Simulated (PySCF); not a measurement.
## Working out the excitation energy of Po

Po [Xe] 4f14 5d10 6s2 6p4 (3P) → Po [Xe] 4f14 5d10 6s2 6p3 6d1 (5D). Computed with PySCF 2.14 in aug-cc-pVTZ-PP with ECP60MDF (6s5p4d2f, 55 functions), with a scalar-relativistic core potential. Frozen: 5s2 5p6 5d10. Energies in hartree (1 hartree = 27.21139 eV):

```
            part   Po (lower)   Po (upper)
             UHF  -236.726160  -236.506704
CCSD correlation    -0.088845    -0.069821
             (T)    -0.002646    -0.001887
```

Problem. What does Hartree-Fock give?

Solution. (-236.506704) − (-236.726160) = 0.219456 hartree = 5.972 eV.

Problem. What do CCSD and CCSD(T) give?

Solution. The CCSD correlation energies differ by 0.019024 hartree = 0.518 eV and the triples by 0.000759 hartree = 0.021 eV, so CCSD gives 6.490 eV and CCSD(T) 6.511 eV.
